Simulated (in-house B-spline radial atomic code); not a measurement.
Ionising the rutherfordium ion Rf⁶⁺ with different functionals

Computed with a B-spline radial code for spherical atoms: scalar-relativistic (spin-free X2C) Hamiltonian, Fermi nucleus of rms radius 5.95324 fm, spin-polarised at highest spin, spherical fractional occupations for the functionals, the average over the highest-spin determinants for Hartree-Fock. The ionisation energy is the difference of two self-consistent energies, [Rn] 5f12 → [Rn] 5f11, without Breit or QED terms; ε is the level of the shell that loses the electron (its least bound occupied spin orbital). There is no spin-orbit coupling in this Hamiltonian.

Hybrids are left out here: with spherical fractional occupations of an open shell their exact exchange keeps a self-interaction that integer-occupation calculations don't have.

```json
{"method": "Hartree-Fock", "rung": "Hartree-Fock", "ΔSCF (eV)": "102.04", "-ε(5f) (eV)": "105.13"}
{"method": "LDA VWN5", "rung": "LDA", "ΔSCF (eV)": "105.23", "-ε(5f) (eV)": "94.88"}
{"method": "LDA PW92", "rung": "LDA", "ΔSCF (eV)": "105.22", "-ε(5f) (eV)": "94.87"}
{"method": "LDA exchange-only", "rung": "LDA", "ΔSCF (eV)": "?", "-ε(5f) (eV)": "?"}
{"method": "PBE", "rung": "GGA", "ΔSCF (eV)": "104.91", "-ε(5f) (eV)": "94.57"}
{"method": "PBEsol", "rung": "GGA", "ΔSCF (eV)": "104.95", "-ε(5f) (eV)": "94.61"}
{"method": "BLYP", "rung": "GGA", "ΔSCF (eV)": "104.59", "-ε(5f) (eV)": "94.26"}
{"method": "RPBE", "rung": "GGA", "ΔSCF (eV)": "104.86", "-ε(5f) (eV)": "94.52"}
{"method": "PW91", "rung": "GGA", "ΔSCF (eV)": "105.00", "-ε(5f) (eV)": "94.65"}
{"method": "BP86", "rung": "GGA", "ΔSCF (eV)": "105.01", "-ε(5f) (eV)": "94.67"}
{"method": "AM05", "rung": "GGA", "ΔSCF (eV)": "105.02", "-ε(5f) (eV)": "94.66"}
{"method": "OLYP", "rung": "GGA", "ΔSCF (eV)": "?", "-ε(5f) (eV)": "?"}
{"method": "TPSS", "rung": "meta-GGA", "ΔSCF (eV)": "104.78", "-ε(5f) (eV)": "94.45"}
{"method": "SCAN", "rung": "meta-GGA", "ΔSCF (eV)": "104.88", "-ε(5f) (eV)": "94.61"}
{"method": "r2SCAN", "rung": "meta-GGA", "ΔSCF (eV)": "104.96", "-ε(5f) (eV)": "94.70"}
{"method": "revTPSS", "rung": "meta-GGA", "ΔSCF (eV)": "104.81", "-ε(5f) (eV)": "94.48"}
```

Q: What does LDA exchange-only give?

A: ΔSCF 103.08 eV, and -ε(5f) = 92.78 eV.

Q: What does OLYP give?

A: ΔSCF 105.56 eV, and -ε(5f) = 95.19 eV.

Q: How do they compare with the NIST value?

A: NIST lists 102 eV ± 2 (tabulated theory, ground level to ground level). Errors run from +0.04 to +3.56 eV; all lie within about twice that uncertainty, so the table can't rank the methods. Hartree-Fock also lacks correlation.

Time and hardware: 16 timed runs behind this needed 0.31 to 0.59 s of wall time each (median 0.36 s), on one thread (processor not recorded).
